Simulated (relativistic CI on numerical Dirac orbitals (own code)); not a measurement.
## Slater and spin-orbit integrals, Ra⁸⁶⁺

These numbers are calculated, not measured: Dirac-Coulomb-Breit CI, orbitals from a KLI potential per configuration, model QED, unscaled Slater integrals (own radial code, finite nucleus).

Slater integrals F^k, G^k are unscaled and averaged over j, outside the closed core (none); ζ comes from projecting the Hamiltonian with its Breit term on Σ l·s of the shell.

- 1s 2s: G^0(1s,2s) = 673870 cm⁻¹; <r>(1s) = 0.01443, <r^2>(1s) = 0.0002905, <r>(2s) = 0.05749, <r^2>(2s) = 0.003967 (bohr units).
- 1s 2p: G^1(1s,2p) = 908170, ζ(2p) = 1.8959e+07 cm⁻¹; <r>(1s) = 0.01443, <r^2>(1s) = 0.0002905, <r>(2p) = 0.05205, <r^2>(2p) = 0.003329 (bohr units).
- 1s 3s: G^0(1s,3s) = 172830 cm⁻¹; <r>(1s) = 0.01442, <r^2>(1s) = 0.0002901, <r>(3s) = 0.1355, <r^2>(3s) = 0.02111 (bohr units).

Averages of the first 10 configurations, taken without configuration mixing, which lowers the lowest level and can move excited configurations by several eV; other configurations of the list can lie among them:

| Configuration | Parity | States | Average energy above the lowest level (eV) |
| --- | --- | --- | --- |
| 1s2 | even | 1 | 1 |
| 1s 2s | even | 4 | 86773 |
| 1s 2p | odd | 12 | 89231 |
| 1s 3s | even | 4 | 103914 |
| 1s 3p | odd | 12 | 104643 |
| 1s 3d | even | 20 | 105165 |
| 1s 4s | even | 4 | 109745 |
| 1s 4p | odd | 12 | 110049 |
| 1s 4d | even | 20 | 110268 |
| 1s 4f | odd | 28 | 110347 |

Time and hardware: a run of the calculation behind this took 2.4 s of wall time on one thread (processor not recorded).
